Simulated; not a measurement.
Molecule: C2H9OSi2, charge 0, multiplicity 2. It need not be the lowest isomer of its formula. SMILES: [CH2][SiH2]O[SiH2]C
Structure (B3LYP-D3(BJ)/def2-TZVP minimum search):
```xyz
14

C      2.7245     0.8325     0.2622
Si     1.5882    -0.5895     0.0418
O      0.0474    -0.0382     0.0129
Si    -1.5480    -0.3890    -0.1437
C     -2.5288     1.1905    -0.0437
H      3.8018     0.7139     0.3106
H      2.3723     1.8536     0.3542
H      1.7514    -1.5646     1.1519
H      1.8886    -1.3061    -1.2256
H     -1.7749    -1.0611    -1.4476
H     -1.9518    -1.3215     0.9383
H     -2.2399     1.8794    -0.8398
H     -2.3677     1.6889     0.9141
H     -3.5973     0.9849    -0.1439
```
Charge 0, spin multiplicity 2.

Property: atomisation energy (electronic, to ground-state atoms), in kJ/mol. Valence correlation only, unless marked. Open shells are spin-unrestricted. No spin-orbit coupling. Non-relativistic. The coupled-cluster limit lacks core correlation, which all-electron functionals hold. CBS marks a two-point X^-3 extrapolation of the correlation energy; Hartree-Fock from the larger set.

```
level                           program  atomisation energy (kJ/mol)
-----------------------  --------------  ---------------------------
HF/cc-pV(D+d)Z                  unnamed                       3743.1
HF/cc-pV(T+d)Z                  unnamed                       3852.9
BLYP-D3(BJ)/def2-TZVPD  unnamed + dftd3                       4977.0
BLYP/def2-TZVPD                 unnamed                       4916.3
B3LYP-D3(BJ)/def2-TZVPD  unnamed + dftd3                       5025.5
PBE0-D3(BJ)/def2-TZVP   unnamed + dftd3                       4991.4
BHLYP-D3(BJ)/def2-TZVPD  unnamed + dftd3                       4949.4
```

### Question
Predict the CCSD(T)/CBS(cc-pV(T+d)Z,cc-pV(Q+d)Z) result.

### Answer
5036.0 kJ/mol
